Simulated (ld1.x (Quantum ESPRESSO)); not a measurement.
**u(r) = r·R(r): atom against pseudo-atom (Po (Z = 84))**

Columns: radius, all-electron u(r) and pseudo u(r) of the 6p shell (level -5.62 eV) of polonium in the configuration [Xe] 4f14 5d10 6s2 6p4; PBE, scalar-relativistic, TM scheme, ld1.x (Quantum ESPRESSO) 7.5.

```json
{"r (bohr)": "0.093", "all-electron": "-0.0963", "pseudo": "0.0062"}
{"r (bohr)": "0.185", "all-electron": "-0.0209", "pseudo": "0.0235"}
{"r (bohr)": "0.278", "all-electron": "0.1856", "pseudo": "0.0497"}
{"r (bohr)": "0.370", "all-electron": "0.1508", "pseudo": "0.0802"}
{"r (bohr)": "0.463", "all-electron": "-0.0184", "pseudo": "0.1113"}
{"r (bohr)": "0.555", "all-electron": "-0.1830", "pseudo": "0.1388"}
{"r (bohr)": "0.648", "all-electron": "-0.2846", "pseudo": "0.1611"}
{"r (bohr)": "0.740", "all-electron": "-0.3114", "pseudo": "0.1777"}
{"r (bohr)": "0.833", "all-electron": "-0.2775", "pseudo": "0.1905"}
{"r (bohr)": "0.925", "all-electron": "-0.2027", "pseudo": "0.2022"}
{"r (bohr)": "1.018", "all-electron": "-0.1034", "pseudo": "0.2160"}
{"r (bohr)": "1.110", "all-electron": "0.0044", "pseudo": "0.2348"}
{"r (bohr)": "1.203", "all-electron": "0.1133", "pseudo": "0.2618"}
{"r (bohr)": "1.295", "all-electron": "0.2149", "pseudo": "0.2984"}
{"r (bohr)": "1.388", "all-electron": "0.3079", "pseudo": "0.3460"}
{"r (bohr)": "1.480", "all-electron": "0.3886", "pseudo": "0.4014"}
{"r (bohr)": "1.573", "all-electron": "0.4583", "pseudo": "0.4607"}
{"r (bohr)": "1.665", "all-electron": "0.5157", "pseudo": "0.5159"}
{"r (bohr)": "1.758", "all-electron": "0.5628", "pseudo": "0.5628"}
{"r (bohr)": "1.850", "all-electron": "0.5995", "pseudo": "0.5995"}
{"r (bohr)": "1.943", "all-electron": "0.6276", "pseudo": "0.6276"}
{"r (bohr)": "2.035", "all-electron": "0.6476", "pseudo": "0.6476"}
{"r (bohr)": "2.128", "all-electron": "0.6607", "pseudo": "0.6607"}
{"r (bohr)": "2.220", "all-electron": "0.6677", "pseudo": "0.6677"}
{"r (bohr)": "2.313", "all-electron": "0.6695", "pseudo": "0.6695"}
{"r (bohr)": "2.405", "all-electron": "0.6670", "pseudo": "0.6670"}
```

(1) How many radial nodes do the two functions have?

(2) At about which radius was the pseudo-wave matched?

(3) Where does each function peak?

(4) Is the pseudo-wave norm-conserving?

Answers

(1) The all-electron 6p function has n − l − 1 = 4 (the table is too coarse to show those close to the nucleus); the pseudo-wave has 0, since the states of the same l below it are removed with the core.

(2) 1.75 bohr, where the columns begin to agree (steps of 0.09 bohr).

(3) Outermost all-electron maximum near 2.31 bohr, pseudo maximum near 2.31 bohr (to the table’s step).

(4) Yes: the TM scheme keeps the norm inside the radius equal to the all-electron one, which fixes the energy derivative of the logarithmic derivative at the level.

The calculation behind this took 4.3 s of wall time on one thread (processor not recorded).
